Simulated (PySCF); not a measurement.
## Calculated properties of ZrF4(bpy), `[F][Zr]1([F])([F])([F])<-[n]2ccccc2-c2cccc[n]->12`

ZrF4(bpy), C10H8F4N2Zr (singlet state).
Cartesian coordinates in Å at the PBE0-D3(BJ)/def2-SVP level; atoms count from 1:
```xyz
25
C10H8F4N2Zr angstrom
Zr    -1.8129   -1.8586   -0.0071
F     -1.4948   -1.5444    1.8931
F     -1.5114   -1.5474   -1.9100
N      0.5307   -1.3604   -0.0141
C      1.4100   -2.3603   -0.0192
C      2.7837   -2.1372   -0.0131
C      3.2363   -0.8223   -0.0011
C      2.3109    0.2165    0.0043
C      0.9475   -0.0862   -0.0021
C     -0.1144    0.9491    0.0025
C      0.1546    2.3194    0.0151
C     -0.9078    3.2177    0.0175
C     -2.2106    2.7320    0.0071
C     -2.3994    1.3530   -0.0045
N     -1.3777    0.4993   -0.0067
H      0.9829   -3.3677   -0.0280
H      3.4748   -2.9811   -0.0174
H      4.3059   -0.6018    0.0040
H      2.6526    1.2508    0.0132
H      1.1799    2.6875    0.0233
H     -0.7145    4.2926    0.0276
H     -3.0716    3.4015    0.0082
H     -3.3956    0.9006   -0.0115
F     -3.7050   -1.4473   -0.0016
F     -1.3639   -3.7416   -0.0090
```

From PBE0-D3(BJ)/def2-SVP geometry optimisation, gas phase, def2 core potentials past Kr (PySCF):

```
Point group                  : C2v
Rotational constants A, B, C : 0.456, 0.421, 0.249 GHz
```

From CAM-B3LYP/def2-SVPD ground state and vertical TDDFT (core frozen in the response) (PySCF):

```
Dipole moment                                          : 10.29 D
HOMO energy                                            : -9.13 eV
LUMO energy                                            : -1.77 eV
HOMO–LUMO gap                                          : 7.36 eV
Lowest singlet excitation                              : 4.68 eV (265 nm, f = 0.394)
Strongest line among the 10 lowest singlet transitions : S1 at 4.68 eV (265 nm, f = 0.394)
Lowest triplet excitation (Tamm–Dancoff)               : 3.40 eV
Static isotropic polarisability                        : 163.8 au
```

From KT2/pcSseg-1 (def2-TZVP on Zr) ground state and GIAO shieldings (PySCF):

```
13C chemical shifts (computed TMS as zero) by class : 146.0 (C5/C14), 145.4 (C9/C10), 132.7 (C7/C12), 121.3 (C6/C13), 115.1 (C8/C11) ppm
1H chemical shifts (computed TMS as zero) by class  : 9.10 (H16/H23), 7.80 (H19/H20), 7.70 (H18/H21), 7.21 (H17/H22) ppm
```

Monoisotopic mass (most abundant isotopes): 321.9671 u.

The vertical singlet–triplet gap S1 − T1 is 1.28 eV (TDDFT singlet less Tamm–Dancoff triplet; S1: HOMO→LUMO, weight 0.88; T1: HOMO→LUMO, weight 0.82). The dipole equals about 34.3 × 10⁻³⁰ C·m (1 D = 3.33564 × 10⁻³⁰ C·m). The 10 singlets span 4.68 to 6.61 eV, and their oscillator strengths add up to 0.76. The polarisability is 24.27 Å³ as a volume (1 au = 0.148185 Å³).

Atoms past krypton carry effective core potentials; spin–orbit coupling is left out. Atoms bound to Zr lack the heavy atom's spin–orbit term in their shielding, so their NMR values are less reliable.

For the NMR shielding job (KT2/pcSseg-1 (def2-TZVP on Zr)), time: 2.1 min wall, 4.4 min CPU; peak memory 2.8 GiB. Hardware: 2 threads, Intel Xeon 6975P-C (x86_64), shared host with 192 logical CPUs at a one-minute load of 123.
